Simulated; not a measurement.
Species: Ar. Configuration: [Ar]. Method: scalar-relativistic Kohn-Sham, LDA (Slater exchange, Perdew-Wang correlation), spin-polarised, spherical densities, finite nucleus; Fermi nuclear charge, rms radius 3.4274 fm; computed with a radial shooting solver on a logarithmic mesh with Libxc functionals.

Normalised radial functions P(r) = r R(r), r in bohr:

```
   r/bohr * 2s, o 3s, + 3p (the largest magnitude, 1.61, reaches the edge; | marks zero, & curves that meet)
 0.002789                             +o*
 0.003546                             +o*
 0.004544                             +o *
 0.005776                             +o  *
 0.007343                             + o  *
 0.009409                             + o   *
  0.01196                             + o    *
  0.01521                             +  o    *
  0.01949                             +  o      *
  0.02477                             +   o      *
  0.03149                             |+  o       *
  0.04036                             |+  o        *
   0.0513                             | + o        *
  0.06574                             | + o      *
  0.08357                             | o+    *
   0.1062                             |o *+
   0.1361                        *  o |    +
   0.1731                *       o    |     +
     0.22         *            o      |      +
   0.2819   *                 o       |     +
   0.3584  *                   o      |   +
   0.4556     *                    o  |+
   0.5839            *             +  |  o
   0.7423                   * +       |        o
   0.9436                 +      *    |             o
    1.209               +           * |              o
    1.537                +            *            o
    1.954                  +          *         o
    2.504                      +      *    o
    3.183                         +   * o
    4.047                           + *o
    5.186                            +&
```

2s: eigenvalue -295.97 eV, 1 radial node at r = 0.117 bohr, <r> = 0.416 bohr, 90 % of the charge inside 0.649 bohr. 3s: eigenvalue -24.263 eV, 2 radial nodes at r = 0.114, 0.517 bohr, <r> = 1.41 bohr, 90 % of the charge inside 2.14 bohr. 3p: eigenvalue -10.385 eV, 1 radial node at r = 0.488 bohr, <r> = 1.67 bohr, 90 % of the charge inside 2.65 bohr.

Run time: the calculation behind this needed 0.15 s of wall time on one thread (processor not recorded).
